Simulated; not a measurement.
`C[Si]1(Br)CO1` + H₂ → `C[SiH]1CO1` + HBr at 700 K and 1 bar (hydrogenolysis of the Si–Br bond).

Program: an electronic-structure code. Geometries: PBE0-D4/def2-TZVP. ΔE: electronic, gas phase. CCSD(T)/CBS adds triple-zeta CCSD(T) − MP2 to the extrapolated MP2 energy (def2 sets, frozen cores). This one scheme is used for every species. For Br outer-core shells are correlated without core-valence functions, which leaves a few kJ/mol of doubt a bond. Scalar relativity is left out up to krypton.

```json
{"species": "`C[Si]1(Br)CO1`", "CCSD(T)/CBS energy (Eh)": "-3016.73548", "H − E (kJ/mol)": "256.4", "S (J/(mol·K))": "460.5"}
{"species": "H₂", "CCSD(T)/CBS energy (Eh)": "-1.17544", "H − E (kJ/mol)": "46.8", "S (J/(mol·K))": "155.3"}
{"species": "`C[SiH]1CO1`", "CCSD(T)/CBS energy (Eh)": "-443.95856", "H − E (kJ/mol)": "265.6", "S (J/(mol·K))": "406.3"}
{"species": "HBr", "CCSD(T)/CBS energy (Eh)": "-2573.91920", "H − E (kJ/mol)": "36.5", "S (J/(mol·K))": "223.7"}
```

H − E and S are ideal-gas, rigid-rotor, harmonic terms from PBE0-D4/def2-TZVP, for one conformer and one mirror image of each species. For small species the MP2-based limit differs from directly extrapolated CCSD(T) by up to some mEh (0.8 for H₂); such offsets cancel only in part. 1 Eh = 2625.50 kJ/mol, R = 8.31446 J/(mol·K).

By hand: ΔE, ΔH, ΔS and ΔG.

ΔE = (-443.95856) + (-2573.91920) − (-3016.73548) − (-1.17544) = 0.03316 Eh = 87.1 kJ/mol. Δ(H − E) = 265.6 + 36.5 − 256.4 − 46.8 = -1.1, so ΔH = 86.0 kJ/mol. ΔS = 406.3 + 223.7 − 460.5 − 155.3 = 14.2 J/(mol·K). ΔG = 86.0 − 700 × (14.2)/1000 = 76.1 kJ/mol.

By hand: the equilibrium constant, and the temperature at which ΔG would vanish if ΔH and ΔS stayed fixed.

log₁₀ K = −ΔG/(RT ln 10) = -5.7. ΔG = 0 at ΔH/ΔS = 6056 K, far beyond where these terms or the molecules hold.

The number of gas molecules stays the same, so ΔS is small and ΔH decides. A doubt of 5 kJ/mol in ΔE shifts log₁₀ K by 0.4 here. Other conformers and mirror images would add mixing entropy, several J/(mol·K) or more a flexible species. These are equilibria of isolated gas molecules and say nothing of rates. Largest T1 diagnostic: 0.013 (customary marks: 0.02 for closed shells, 0.045 for open ones).

Wall-clock times of runs on species here (2 to 10 atoms): PBE0-D4/def2-TZVP relaxation (4 runs), 0.15 to 45 s each; PBE0-D4/def2-TZVP vibrational analysis (4 runs), 0.15 s to 3.1 min each. They ran on 2 to 4 threads of various AMD EPYC and Arm Neoverse processors (where recorded). Some hosts were shared, and the program was a development build.
